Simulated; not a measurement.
**A barrier at the coupled-cluster level**

Start structure (AlSiH$_{8}$O$_{3}$, doublet), relaxed at PBE0-D4/def2-TZVP:

```xyz
13
angstrom
Al -1.3945 0.7576 -0.7468
O -0.3475 -0.5300 -0.1178
Si -0.3705 -2.1632 -0.0594
H -2.5562 1.2173 0.2711
H 0.7416 1.8747 -0.0452
O -0.1367 2.2175 -0.4161
H 1.1938 0.1520 0.4203
O 1.8083 0.9093 0.5576
H 1.0207 -2.6404 0.1811
H -0.8590 -2.7479 -1.3376
H -1.2337 -2.6561 1.0471
H -0.4801 2.8975 0.1719
H 2.6136 0.7119 0.0738
```

The step: AlSiH₄O ([AlH][O][SiH3]) + H₂O + H₂O → SiH₄O ([OH][SiH3]) + AlH₂O ([OH][AlH]) + H₂O (still joined by a long Al–O bond); bonds formed: O2–H7, H5–O8; dative contacts that become bonds: Al1–O6; bonds broken: H5–O6, H7–O8; bonds weakened to dative contacts: Al1–O2. Computed with an electronic-structure code (basis: def2-TZVPP and def2-QZVPP); correlated methods freeze the cores; orbitals are unrestricted. Extrapolation: Hartree–Fock as exp(−7.88 √X), correlation as X^−2.97. Energies below are by CCSD(T) at an estimated basis limit (MP2 extrapolated from triple and quadruple zeta, plus CCSD(T) − MP2 in triple zeta).

What are the electronic barrier and the energy of the step, from the start structure to the end structure? (Judge from chemistry; the value comes from the calculation.)

The calculation gives: Barrier 9.31 kcal/mol; step energy 4.26 kcal/mol (uphill); reverse barrier, their difference, 5.05 kcal/mol. Barrier and step energy count from the start structure, the reverse barrier from the end structure.

The saddle point: One imaginary mode of 766i cm⁻¹.
```
  pair  start (Å)  saddle (Å)  end (Å)
Al1–O6       1.96        1.83     1.78
 O2–H7       1.77        1.23     1.03
 H5–O8       1.56        1.10     1.00
Al1–O2       1.77        1.87     1.94
 H5–O6       1.01        1.34     1.66
 H7–O8       0.98        1.18     1.51
```

Zero-point energy (harmonic, PBE0-D4): ZPE is 54.38 kcal/mol at the start and 51.15 kcal/mol at the saddle, so the barrier goes from 9.31 to 6.08 kcal/mol.

The T1 diagnostic stays at or below 0.013. ⟨S²⟩ of the unrestricted Hartree–Fock references: 0.75 (a pure state has 0.75).

Labels in which every atom is bracketed show which atoms are joined, not bond orders.

For scale, one of the runs: CCSD(T)/def2-TZVPP, 289 basis functions, launched by `dft run in.yaml --threads 4 --pin off --events-out ev --progress --plain --max-ram 66560MiB --backend cuda --devices 0, --max-vram 37GiB`. The run took 25 s on 4 CPU threads of an AMD EPYC 7R13 and a share of one NVIDIA H100 (shared host), with 0.84 GiB of host memory at its peak.
